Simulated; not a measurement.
Cost against result

Saddle point of CH5AlClNO, closed shell (CH₅AlClNO ([CH3][NH][Al]([OH])[Cl]) → CH₅N ([CH3][NH2]) + AlClO (still joined by a long Al–N bond); bonds formed: N2–H5; bonds broken: O4–H5; bonds weakened to dative contacts: Al1–N2), PBE0-D4/def2-TZVP structure:

```xyz
10
angstrom
Al -1.0601 1.0954 0.7353
N 0.3602 0.3242 -0.2966
C 0.6967 -1.0973 -0.2735
O -1.8720 1.2309 -0.6845
H -0.6068 0.6454 -0.9614
Cl -1.0058 1.3415 2.7976
H 1.1730 0.8909 -0.5068
H -0.2221 -1.6810 -0.1870
H 1.3406 -1.3487 0.5728
H 1.1963 -1.4013 -1.1960
```

Barriers are electronic and count from the start structure reached by relaxing down the imaginary mode.

Program: an electronic-structure code. Basis: as named in each row. Cores are frozen in the correlated methods. B3LYP uses VWN-RPA correlation. Extrapolation: Hartree–Fock as exp(−7.88 √X), correlation as X^−2.97.

Times are rough, for one single point on 4 threads of a shared host (AMD EPYC).

The estimate by CCSD(T) at an estimated basis limit (MP2 extrapolated from triple and quadruple zeta, plus CCSD(T) − MP2 in triple zeta) is 52.54 kcal/mol.

```csv
method,basis,time (s),barrier (kcal/mol),method less estimate
HF,STO-3G,1,88.04,35.49
PBE-D4,STO-3G,2,32.65,-19.90
SPW92,def2-SVP,3,38.49,-14.06
PBE-D4,def2-SVP,4,41.73,-10.82
B3LYP-D4,6-31G,4,49.11,-3.44
SPW92,def2-TZVPP,4,40.72,-11.83
PBE0-D4,def2-SVP,5,48.75,-3.79
BLYP-D4,def2-TZVPP,6,46.12,-6.42
PBE-D4,def2-TZVPP,6,43.70,-8.85
BHLYP-D4,def2-TZVPP,6,57.70,5.15
B3LYP-D4,def2-TZVPP,8,50.96,-1.59
PBE0-D4,def2-TZVPP,8,49.87,-2.67
CAM-B3LYP-D4,def2-TZVPP,8,52.62,0.08
r2SCAN-D4,def2-TZVPP,10,48.53,-4.02
r2SCAN0-D4,def2-TZVPP,10,52.76,0.21
wB97M-V,def2-SVP,13,51.16,-1.39
B2PLYP,def2-TZVPP,13,50.71,-1.83
PBE-QIDH,def2-TZVPP,13,52.24,-0.31
wB97X-V,def2-TZVPP,14,52.79,0.24
wB97M-V,def2-TZVPP,16,52.26,-0.28
CCSD(T),def2-SVP,18,51.84,-0.70
B97M-V,def2-TZVPP,18,52.51,-0.03
RPA on PBE,def2-TZVPP,19,50.49,-2.05
MP2,def2-QZVPP,69,50.38,-2.16
CCSD(T),def2-TZVPP,250,52.20,-0.34
```

All methods are single points on the PBE0-D4 structures.

T1 diagnostic: at most 0.019.

Labels in which every atom is bracketed show which atoms are joined, not bond orders.
